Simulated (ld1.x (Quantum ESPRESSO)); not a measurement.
# Md ultrasoft: all-electron and pseudo phase curves

```json
{
  "Element": "mendelevium (Md)",
  "Generator": "ld1.x (Quantum ESPRESSO) 7.5",
  "Type": "ultrasoft",
  "Functional": "PBE",
  "Relativity": "non-relativistic",
  "Frozen core": "[Xe] 4f14 5d10",
  "Valence charge": "23",
  "Reference configuration": "5f13 6s2 6p6 6d0.5 7s1.5 7p0",
  "Partial waves": "6s (bound): rcut 1.95, rcutus 2.10 bohr; 7s (bound): rcut 1.95, rcutus 2.10 bohr; 6p (bound): rcut 2.35, rcutus 2.50 bohr; 7p (bound, empty): rcut 2.35, rcutus 2.50 bohr; 6d (bound): rcut 1.80, rcutus 2.35 bohr; 6d channel at 1.65 Ry: rcut 1.80, rcutus 2.35 bohr; 5f (bound): rcut 1.10, rcutus 1.50 bohr; 5f channel at -0.3 Ry: rcut 1.10, rcutus 1.50 bohr",
  "Local potential": "all-electron potential smoothed inside 1.65 bohr (lloc = -1)",
  "Core correction": "Bessel-smoothed model core inside 1.00 bohr",
  "Augmentation charge": "built from norm-conserving waves at rcut, not smoothed further"
}
```

The phase is arctan(r·u′/u) with u = r·R(r), unwrapped; energies in Ry, scanned from -5 to 5 Ry. A pole is an energy at which the radial function vanishes at the test radius. The pseudo phase is shifted by a multiple of π to meet the all-electron one at the reference energy, and phase errors are pseudo minus all-electron; the curves can meet again beyond the range given. Levels narrower than the energy grid can be missing from the lists of poles.

Task: For each channel, where are the poles, and over which energies does the pseudopotential scatter like the atom?

Result:

| channel | radius (bohr) | reference energy (Ry) | poles, all-electron | poles, pseudo | unbroken range about the reference energy with phases within 0.05 rad | phase error 1 Ry above the reference energy (rad) |
| --- | --- | --- | --- | --- | --- | --- |
| s | 2.69 | -0.23 | -2.66, 4.71 | -2.84, -2.47, 4.64 | not even at the reference energy | +0.622 |
| p | 2.69 | -0.09 | -1.25 | -1.41, -0.70 | not even at the reference energy | +0.195 |
| d | 2.69 | -0.12 | 1.18 | 1.13 | not even at the reference energy | -0.014 |
| f | 2.69 | -1.03 | -0.99, 4.53 | -1.04, 4.49 | not even at the reference energy | -0.007 |

A Bessel basis up to 400 Ry misses an occupied level by 0.94 Ry, so cutoffs and ghosts were not judged. Its overlap operator is not positive definite in a basis up to 400 Ry (lowest eigenvalue p -0.11), so the file is unfit for use: the generalised eigenproblem breaks down once the basis is large enough, and its test numbers describe a broken file. The potential misses its own reference levels by up to 0.8 eV.

Phases in the s channel:

| E (Ry) | all-electron | pseudo |
| --- | --- | --- |
| -5.00 | 1.369 | 4.498 |
| -4.74 | 1.358 | 4.484 |
| -4.48 | 1.345 | 4.466 |
| -4.22 | 1.328 | 4.440 |
| -3.96 | 1.303 | 4.401 |
| -3.70 | 1.264 | 4.331 |
| -3.44 | 1.184 | 4.161 |
| -3.18 | 0.891 | 3.329 |
| -2.92 | -1.110 | 1.844 |
| -2.66 | -1.569 | -1.476 |
| -2.40 | -1.670 | -1.594 |
| -2.14 | -1.721 | -1.650 |
| -1.88 | -1.756 | -1.686 |
| -1.62 | -1.786 | -1.715 |
| -1.36 | -1.815 | -1.740 |
| -1.10 | -1.847 | -1.763 |
| -0.84 | -1.883 | -1.788 |
| -0.58 | -1.927 | -1.815 |
| -0.32 | -1.984 | -1.845 |
| -0.06 | -2.061 | -1.882 |
| 0.20 | -2.174 | -1.929 |
| 0.46 | -2.350 | -1.991 |
| 0.72 | -2.645 | -2.080 |
| 0.98 | -3.105 | -2.218 |
| 1.24 | -3.617 | -2.451 |
| 1.50 | -3.986 | -2.860 |
| 1.76 | -4.208 | -3.434 |
| 2.02 | -4.345 | -3.908 |
| 2.28 | -4.435 | -4.186 |
| 2.54 | -4.499 | -4.347 |
| 2.80 | -4.546 | -4.448 |
| 3.06 | -4.583 | -4.518 |
| 3.32 | -4.612 | -4.568 |
| 3.58 | -4.637 | -4.607 |
| 3.84 | -4.658 | -4.639 |
| 4.10 | -4.676 | -4.666 |
| 4.36 | -4.693 | -4.690 |
| 4.62 | -4.708 | -4.711 |
| 4.88 | -4.722 | -4.731 |

The calculation behind this took 3 s on one thread (processor not recorded).
